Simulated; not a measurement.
Cm+, 95 electrons, occupied as [Rn] 5f7 7s2. All-electron calculation, Dirac Kohn-Sham, PBEsol, spin-unpolarised, spherical densities, finite nucleus; open shells fill j = l - 1/2 first; Fermi nuclear charge, rms radius 5.8153 fm. Program: a radial shooting solver on a logarithmic mesh with Libxc functionals.

Unscreened Slater integrals over Kohn-Sham orbitals (cm^-1). Large and small components are both included.

| integral | value |
|---|---|
| F0(7s1/2,7s1/2) | 56922 |
| F0(7s1/2,5f7/2) | 71503 |
| G3(7s1/2,5f7/2) | 4600.4 |
| F0(7s1/2,5f5/2) | 71706 |
| G3(7s1/2,5f5/2) | 4306.8 |
| F0(7s1/2,6p3/2) | 68958 |
| G1(7s1/2,6p3/2) | 8639.2 |
| F0(5f7/2,5f7/2) | 161120 |
| F2(5f7/2,5f7/2) | 79026 |
| F4(5f7/2,5f7/2) | 51242 |
| F6(5f7/2,5f7/2) | 37491 |
| F0(5f7/2,5f5/2) | 163490 |
| F2(5f7/2,5f5/2) | 80282 |
| F4(5f7/2,5f5/2) | 52097 |
| G2(5f7/2,5f5/2) | 80173 |
| G4(5f7/2,5f5/2) | 52040 |
| G6(5f7/2,5f5/2) | 38094 |
| F0(5f7/2,6p3/2) | 127740 |
| F2(5f7/2,6p3/2) | 55982 |
| G2(5f7/2,6p3/2) | 36974 |
| G4(5f7/2,6p3/2) | 27171 |
| F0(5f5/2,5f5/2) | 165950 |
| F2(5f5/2,5f5/2) | 81653 |
| F4(5f5/2,5f5/2) | 53045 |
| F0(5f5/2,6p3/2) | 128810 |
| F2(5f5/2,6p3/2) | 55571 |
| G2(5f5/2,6p3/2) | 35545 |
| G4(5f5/2,6p3/2) | 26302 |
| F0(6p3/2,6p3/2) | 113170 |
| F2(6p3/2,6p3/2) | 61767 |

Time and hardware: the run behind this took 0.2 s of wall time on one thread (processor not recorded).
